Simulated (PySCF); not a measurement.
Geometry:
| atom | x (Å) | y (Å) | z (Å) |
| --- | --- | --- | --- |
| B1 | -1.836 | 0.885 | -1.317 |
| N2 | -0.947 | 0.291 | -0.071 |
| C3 | -1.438 | -1.061 | 0.245 |
| C4 | -1.134 | 1.173 | 1.093 |
| C5 | 0.473 | 0.261 | -0.506 |
| C6 | 1.497 | -0.235 | 0.502 |
| C7 | 2.897 | -0.211 | -0.093 |
| H8 | -1.649 | 0.120 | -2.257 |
| H9 | -2.999 | 0.884 | -0.927 |
| H10 | -1.407 | 2.013 | -1.528 |
| H11 | -2.514 | -0.999 | 0.448 |
| H12 | -0.920 | -1.483 | 1.119 |
| H13 | -1.288 | -1.705 | -0.630 |
| H14 | -0.730 | 2.165 | 0.854 |
| H15 | -0.636 | 0.770 | 1.988 |
| H16 | -2.209 | 1.274 | 1.281 |
| H17 | 0.498 | -0.356 | -1.416 |
| H18 | 0.712 | 1.287 | -0.825 |
| H19 | 1.477 | 0.389 | 1.411 |
| H20 | 1.256 | -1.262 | 0.823 |
| H21 | 3.645 | -0.567 | 0.631 |
| H22 | 2.964 | -0.853 | -0.985 |
| H23 | 3.186 | 0.807 | -0.397 |

Geometry: PBE0-D3(BJ)/def2-SVP; GIAO absolute shieldings from PySCF 2.14.0 with density-fitted response routines, gas phase, non-relativistic, averaged over equivalent atoms.

At PBE0/pcSseg-1 (199 basis functions, 35 s wall time on 1 thread of an Arm Neoverse V2, shared host):
```json
{"atoms": "B1", "σ (ppm)": "110.6"}
{"atoms": "N2", "σ (ppm)": "205.7"}
{"atoms": "C5", "σ (ppm)": "118.3"}
{"atoms": "C3/C4", "σ (ppm)": "135.5"}
{"atoms": "C6", "σ (ppm)": "166.6"}
{"atoms": "C7", "σ (ppm)": "171.6"}
{"atoms": "H17/H18", "σ (ppm)": "28.64"}
{"atoms": "H11/H12/H13/H14/H15/H16", "σ (ppm)": "28.91"}
{"atoms": "H8/H9/H10", "σ (ppm)": "29.10"}
{"atoms": "H19/H20", "σ (ppm)": "30.06"}
{"atoms": "H21/H22/H23", "σ (ppm)": "30.32"}
```

Q: Estimate the result of repeating the calculation with wB97X-D/pcSseg-1.

A: 
```tsv
atoms	σ at wB97X-D/pcSseg-1	change
B1	111.4	+0.8
N2	208.2	+2.5
C5	119.0	+0.7
C3/C4	135.3	-0.2
C6	167.0	+0.4
C7	171.6	+0.0
H17/H18	28.80	+0.16
H11/H12/H13/H14/H15/H16	29.04	+0.13
H8/H9/H10	29.28	+0.18
H19/H20	30.20	+0.14
H21/H22/H23	30.43	+0.11
```

The largest change is at N2 (donor nitrogen of a Lewis adduct). Cost: 199 basis functions, 40 s wall time on 1 thread of an Arm Neoverse V2, shared host. The order of the carbon signals is the same at both levels.
